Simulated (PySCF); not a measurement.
BBr2, SMILES [B](Br)Br (connectivity only; charge and spin as stated), charge +1, multiplicity 1. Atoms are numbered in the order given.

```xyz
3

Br     0.0000     0.0000     1.7665
B      0.0000     0.0000     0.0000
Br     0.0000     0.0000    -1.7665
```
Charge +1, spin multiplicity 1.

Geometry: B3LYP-D3(BJ)/def2-TZVP. The multiplicity is an assumed one; other spin states were not compared. The isomer is the one that the SMILES or the coordinates give; other isomers of the formula were not compared.

Level of theory: r2SCAN/def2-TZVPD (PySCF).

Mulliken values depend strongly on the basis, most of all with diffuse functions as here. ESP charges are fitted to the potential on shells at 1.4 to 2.0 van der Waals radii. Atomic charges (e):

```
atom  meta-Löwdin  Mulliken  ESP fit   IAO
----  -----------  --------  -------  ----
Br1          0.42      0.14        ?  0.45
B2           0.16      0.72        ?  0.09
Br3          0.42      0.14        ?  0.45
```

### Question
Complete the blanks. (An estimate is asked for; the answer gives what the named calculation found.)

### Answer

- Br1, ESP fit: 0.54
- B2, ESP fit: -0.08
- Br3, ESP fit: 0.54
